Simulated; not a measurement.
Gas-phase electronic energies from the program, PBE0-D4/def2-TZVP geometries. CCSD(T)/CBS is the MP2 limit (def2-TZVPP, def2-QZVPP) plus CCSD(T) − MP2 in def2-TZVPP, frozen cores. Functionals use def2-TZVPP. Each species was taken in one conformer, which may not be the lowest.

`B[SiH](C)CC` + `C[SiH2]CF` → `B[SiH](F)CC` + `CC[SiH2]C`  (redistribution)

```csv
level,ΔE (eV)
PBE-D4,-1.88
ωB97M-V,-2.00
PBE,-1.88
PBE0,-1.95
HF/def2-TZVPP,-2.12
CCSD(T)/def2-TZVPP,-2.05
SCS-MP2/def2-QZVPP,-2.14
MP2/CBS(def2),-2.18
```

(1) What does CCSD(T)/CBS give? (Estimate.)

Largest T1 diagnostic among the species: 0.011.

Answers

(1) The program gave: -2.08 eV. The listed levels differ from it by 0.20, 0.08, 0.20, 0.13, -0.04, 0.03, -0.06, -0.10 eV.

From PBE to PBE0 (25 % exact exchange), in def2-TZVPP and without D4, ΔE moves by −0.08 eV.

CCSD(T)/CBS has its own doubt, a few kJ/mol and more with outer-core shells, so smaller differences from it don't rank the levels.

Wall-clock times of runs on species here: CCSD(T)/def2-TZVPP single point (4 runs), 76 s to 9.3 min each. They ran on 2 to 4 threads of various AMD EPYC, Arm Neoverse and Intel Xeon processors. Shared hosts; development build.
